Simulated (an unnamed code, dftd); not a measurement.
Species: C3H4S, charge 0, singlet. C3H4S (prop-2-yne-1-thiol, SMILES SCC#C).
B3LYP-D3(BJ)/def2-TZVP minimum from the unnamed code (the Cs conformer, with S-H anti to the C-C bond; all values below are for this conformer alone, not the gauche one):
```
C
H 1 1.0901
H 1 1.0901 2 108.80
C 1 1.4484 2 110.20 3 120.93
C 4 1.1990 3 151.13 1 178.53
H 5 1.0622 3 161.46 1 179.39
S 1 1.8467 2 109.04 3 -118.83
H 7 1.3443 1 95.58 2 59.34
```

Quantity: enthalpy of formation at 298 K (by atomisation, with harmonic B3LYP-D3(BJ) thermal terms and the atoms' measured values of the G2/97 table; no spin-orbit terms), in kJ/mol. Open shells are spin-unrestricted; no spin-orbit coupling. Cores are frozen in correlated methods. Rows without X2C or -DK are non-relativistic. CBS(X,Y): correlation extrapolated as X^-3, Hartree-Fock from the larger set. A bracket is a step between two methods taken in the basis named. Functionals run without relativity, which enters their misses. '+ core + X2C': CCSD(T) terms for core correlation (cc-pwCVTZ, 1s frozen past Ne) and scalar relativity (cc-pVTZ-DK). For partners of very few electrons the exact lower level stands in for a higher one.

| level | program | enthalpy of formation at 298 K (kJ/mol) | difference against the last row |
|---|---|---|---|
| HF/cc-pV(Q+d)Z | unnamed code | 1130.2 | 900.4 |
| r2SCAN-D3(BJ)/def2-TZVPD | unnamed code + dftd3 | 235.1 | 5.3 |
| PBE0/def2-TZVPD | unnamed code | 226.5 | -3.3 |
| CAM-B3LYP-D4/def2-TZVPD | unnamed code + dftd4 | 242.7 | 12.9 |
| CCSDT(Q)/cc-pV(D+d)Z | unnamed code | 503.7 | 273.9 |
| CCSD(T)/CBS(cc-pV(T+d)Z,cc-pV(Q+d)Z) + [CCSDT(Q) - CCSD(T)]/cc-pV(D+d)Z + core + X2C | unnamed code | 229.8 | 0.0 |

The unnamed code is a quantum-chemistry and plane-wave program.
